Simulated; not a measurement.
Results of a calculation; reference values are marked as such.
Sb IV, configuration [Kr] 4d10 5s2.

Level of theory: Dirac Kohn-Sham, Wu-Cohen GGA, spin-unpolarised, spherical densities, finite nucleus; Fermi nuclear charge, rms radius 4.6802 fm (a radial shooting solver on a logarithmic mesh with Libxc functionals).

Energy parts (hartree):
part                        energy
total                  -6480.75513
kinetic                 6838.36422
electron-nucleus      -15685.87467
Hartree                 2535.77801
exchange-correlation    -169.02269

Orbitals (lengths in bohr, moments of r in powers of bohr; r(90%) holds 90 % of the orbital's charge):
| orbital | occ. | eigenvalue (hartree) | <r^4> | r(90%) | <r^2> |
|---|---|---|---|---|---|
| 1s1/2 | 2 | -1113.840 | 3.127e-06 | 0.0511 | 0.001094 |
| 2s1/2 | 2 | -170.3695 | 0.0005390 | 0.189 | 0.01767 |
| 2p1/2 | 2 | -159.4961 | 0.0003461 | 0.169 | 0.01311 |
| 2p3/2 | 4 | -150.2405 | 0.0004096 | 0.177 | 0.01441 |
| 3s1/2 | 2 | -34.27381 | 0.02382 | 0.486 | 0.1249 |
| 3p1/2 | 2 | -29.82378 | 0.02296 | 0.483 | 0.1197 |
| 3p3/2 | 4 | -28.11628 | 0.02618 | 0.499 | 0.1281 |
| 3d3/2 | 4 | -20.24362 | 0.02200 | 0.478 | 0.1092 |
| 3d5/2 | 6 | -19.88873 | 0.02293 | 0.483 | 0.1117 |
| 4s1/2 | 2 | -6.54528 | 0.7413 | 1.14 | 0.7068 |
| 4p1/2 | 2 | -5.03877 | 0.9597 | 1.22 | 0.7897 |
| 4p3/2 | 4 | -4.72149 | 1.102 | 1.26 | 0.8459 |
| 4d3/2 | 4 | -2.33461 | 2.552 | 1.56 | 1.208 |
| 4d5/2 | 6 | -2.28825 | 2.682 | 1.58 | 1.238 |
| 5s1/2 | 2 | -1.43408 | 30.17 | 2.89 | 4.540 |
| 5p1/2 | 0 | -1.08830 | 52.58 | 3.33 | 5.942 |
| 5p3/2 | 0 | -1.04981 | 59.10 | 3.43 | 6.311 |
| 5d3/2 | 0 | -0.60314 | 223.7 | 4.80 | 12.21 |
| 5d5/2 | 0 | -0.59890 | 229.9 | 4.83 | 12.39 |

The highest occupied level is 5s1/2 at -39.023 eV. For comparison, the ionisation energy in NIST's Atomic Spectra Database is 43.80 eV (measured). In exact Kohn-Sham theory the highest level is minus the ionisation energy, but local and semilocal functionals leave it too shallow, through self-interaction and a potential that decays too fast; potentials with the right tail come closer.

Run on one thread of a shared host, so times are rough (Intel(R) Xeon(R) Platinum 8375C CPU @ 2.90GHz): 0.14 s of CPU time, 0.14 s wall, 14 iterations on 2259 mesh points.
